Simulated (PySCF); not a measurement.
Someone meant to run CAMB3LYP/6-31G, TDA in PySCF on H3F2NOSi, singlet, geometry from GFN2-xTB.

PySCF was given this input:
```python
from pyscf import gto, scf, dft, tdscf

mol = gto.Mole()
mol.atom = '''
    N     1.694964   -0.127506    0.066735
    Si    0.005981    0.024610    0.001410
    O    -0.551496    1.532557    0.048215
    F    -0.636562   -0.816800    1.196064
    F    -0.527303   -0.700747   -1.316649
    H     2.246062    0.134659   -0.732021
    H     2.177530    0.082017    0.923296
    H    -1.485325    1.728793    0.021384
'''
mol.basis = '6-31g'
mol.charge = 0
mol.spin = 0
mol.verbose = 3
mol.build()

mf = dft.RKS(mol)
mf.xc = 'camb3lyp'
mf.kernel()
td = mf.TDDFT_TDA()
td.nstates = 5
td.kernel()
td.analyze()
```

It wrote (shortened):

```
converged SCF energy = -620.887596048351
Traceback (most recent call last):
  File "input.py", line 23, in <module>
  File "site-packages/pyscf/scf/hf.py", line 1813, in __getattr__
AttributeError: 'RKS' object has no attribute 'TDDFT_TDA'
```

Task: What went wrong, and how is it mended?

Result: The class name is misspelt. The run stops with an error: `AttributeError: 'RKS' object has no attribute 'TDDFT_TDA'`. Mend: TDA.
```diff
 mf.kernel()
-td = mf.TDDFT_TDA()
+td = mf.TDA()
 td.nstates = 5
```
The mended run converges to -620.88760 Eh.
